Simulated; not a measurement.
Consider the substitution at a C–N bond: `O/C=N/CF` + `O[SiH2]F` → `FCO[SiH2]F` + `N=CO`.

Computed with an electronic-structure code on PBE0-D4/def2-TZVP structures; ΔE is electronic, products minus reactants. CCSD(T)/CBS is the MP2 limit (def2-TZVPP, def2-QZVPP) plus CCSD(T) − MP2 in def2-TZVPP, frozen cores. This one scheme is used for every species. Functionals use def2-TZVPP. One conformer a species, not always the lowest.

`O/C=N/CF`:

```xyz
9

O    -2.177    0.493    0.352
C    -0.844    0.498    0.260
N    -0.202   -0.487   -0.183
C     1.205   -0.455   -0.269
F     1.778    0.732    0.171
H    -2.482   -0.366    0.026
H    -0.418    1.436    0.610
H     1.628   -1.259    0.342
H     1.512   -0.591   -1.310
```

`O[SiH2]F`:

Cartesian coordinates in Å:
```
O 0.405 -0.121 1.200
Si 0.049 0.124 -0.371
F -1.300 0.963 -0.526
H -0.128 -0.734 1.709
H 1.156 0.922 -0.928
H -0.182 -1.154 -1.085
```

`FCO[SiH2]F`:

Cartesian coordinates in Å:
```
F -0.015 1.927 0.273
C 0.693 1.064 -0.528
O -0.031 -0.084 -0.756
Si -0.687 -1.085 0.364
F 0.450 -1.560 1.377
H 0.863 1.560 -1.486
H 1.635 0.847 -0.015
H -1.732 -0.418 1.165
H -1.175 -2.251 -0.394
```

`N=CO`:

```xyz
6

N    -0.574    0.788   -0.354
C     0.136   -0.038    0.276
O     0.534   -1.192   -0.266
H    -0.780    1.604    0.211
H     0.513    0.055    1.297
H     0.172   -1.216   -1.164
```

| level | ΔE (kJ/mol) | difference from CCSD(T)/CBS |
| --- | --- | --- |
| ωB97M-V | 19.7 | -1.8 |
| B2PLYP | 20.8 | -0.7 |
| PBE | 24.2 | 2.7 |
| BLYP | 20.4 | -1.1 |
| RPA@PBE/def2-TZVPP | 15.5 | -6.0 |
| MP2/def2-TZVPP | 23.5 | 2.0 |
| CCSD/def2-TZVPP | 18.9 | -2.6 |
| CCSD(T)/def2-TZVPP | 19.8 | -1.7 |
| HF/def2-QZVPP | 12.2 | -9.3 |
| MP2/def2-QZVPP | 24.3 | 2.8 |
| CCSD(T)/CBS | 21.5 | 0 |

(1) What do rigid-rotor, harmonic-oscillator terms from PBE0-D4/def2-TZVP frequencies (298.15 K, 1 bar) make of the CCSD(T)/CBS value? (Best estimate.)

Largest T1 diagnostic among the species: 0.014.

## Answers

(1) The calculation gave: ΔZPE = +1.7 kJ/mol, ΔH = +23.7 kJ/mol, ΔS = 11 J/(mol·K), ΔG = +20.5 kJ/mol. Modes under 50 cm⁻¹ make the entropy rough.

Leaving LDA and LC-ωPBE aside and taking each functional with its dispersion term where it has one, the values, not all of them listed here, spread over 5.9 kJ/mol, from BHLYP-D4 to PBE-D4. LDA lies +5.0 kJ/mol from PBE without D4. In def2-TZVPP, CCSD(T) changes the Hartree–Fock value by +7.1 kJ/mol (the triples alone add +0.9 kJ/mol) and MP2 changes it by +10.9 kJ/mol. At CCSD(T), def2-SVP lies −6.9 kJ/mol from the extrapolated value and def2-TZVPP −1.7 kJ/mol.

CCSD(T)/CBS has its own doubt, a few kJ/mol and more with outer-core shells, so smaller differences from it don't rank the levels.

Wall times of runs on species here (6 to 9 atoms): PBE-D4/def2-TZVPP single point (4 runs), 0.9 to 2.9 s each on 2 to 4 threads; BHLYP-D4/def2-TZVPP single point (4 runs), 0.9 to 3.2 s each on 2 to 4 threads; LC-wPBE/def2-TZVPP single point (3 runs), 0.9 to 2.8 s each on 2 to 4 threads; MP2/def2-QZVPP single point (3 runs), 7.5 to 23 s each on 2 to 4 threads; CCSD(T)/def2-TZVPP single point (4 runs), 8 s to 2.3 min each on 2 to 4 threads; CCSD(T)/def2-QZVPP single point, 9.2 min on 2 threads. They ran on Arm Neoverse V1 or Arm Neoverse V2 (where recorded). Some hosts were shared with other jobs. The program was a development build.
